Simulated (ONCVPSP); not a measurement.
## polonium (Po), ONCV: configuration errors across variants

```
Element                 : polonium (Po)
Generator               : ONCVPSP 4.0.1
Type                    : optimised norm-conserving Vanderbilt (ONCV)
Functional              : PBE
Relativity              : scalar-relativistic
Frozen core             : [Xe] 4f14
Valence charge          : 16
Reference configuration : 5d10 6s2 6p4
Partial waves           : 6s: rc 1.95 bohr, ncon 4, nbas 8, qcut 3.4 1/bohr, 2 projectors, debl 2 Ha; 6p: rc 2.00 bohr, ncon 4, nbas 7, qcut 4.7 1/bohr, 2 projectors, debl 0.5 Ha; 5d: rc 1.50 bohr, ncon 5, nbas 9, qcut 11.9 1/bohr, 2 projectors, debl 3.3 Ha; f scattering state at 0.42 Ha: rc 1.85 bohr, ncon 4, nbas 8, qcut 6 1/bohr, 2 projectors, debl 0.4 Ha
Local potential         : polynomial inside 1.15 bohr (lpopt 1, dvloc0 3 Ha)
Core correction         : none
```

All-electron excitation energies from the reference (eV): (1) 5d10 6s2 6p3 9.210; (2) 5d10 6s2 6p2 26.205; (3) 5d10 6s2 6p1 51.714; (4) 5d10 6s2 6p0 86.313.

2 further variants failed, have other tests or too few solved ones, and are left out.

A true bound ghost makes a file unfit for plane-wave use even where its test errors are small: the radial tests pick states by their node count and pass the ghost by.

Errors AE − PS in meV (a dash: test not solved or not reliable):

| change | (1) | (2) | (3) | (4) | bound ghosts | GHOST(+) flags above zero |
| --- | --- | --- | --- | --- | --- | --- |
| base | -4.7 | -14 | -23 | -21 | s, p | f |
| f: debl 5.55 | -4.7 | -14 | -23 | -21 | s, p | f |
| d: rc 1.38 | -4.7 | -14 | -23 | -21 | s, p | f |
| local potential polynomial inside 1.50 bohr (lpopt 5, dvloc0 2 Ha) | -4.7 | -13 | -23 | -19 | p, s | none |
| s: ncon 5, nbas 9 | -4.6 | -13 | -23 | -21 | s, p | f |
| d: rc 1.04; local potential polynomial inside 1.04 bohr (lpopt 1, dvloc0 3 Ha) | -4.7 | -14 | -24 | -23 | s, p | f |
| all radii scaled by about 1.08 (s 2.12, p 2.16, d 1.62, f 2.00 bohr); local potential polynomial inside 1.24 bohr (lpopt 1, dvloc0 3 Ha) | -4.9 | -15 | -25 | -23 | s | p |
| local potential polynomial inside 1.15 bohr (lpopt 1, dvloc0 8.5 Ha) | -4.7 | -13 | -23 | -19 | p, s | f |
| d: nbas 8 | -4.7 | -14 | -23 | -21 | s, p | f |

(1) Give the same row for: p: qcut 6.5.

Answers

(1) -4.6, -13, -22, -19; bound ghosts: s, p; GHOST(+) flags above zero: p, f.

Time and hardware: 10 timed runs behind this took 6 to 8.2 s of wall time each (median 6.2 s), on one thread (processor not recorded).
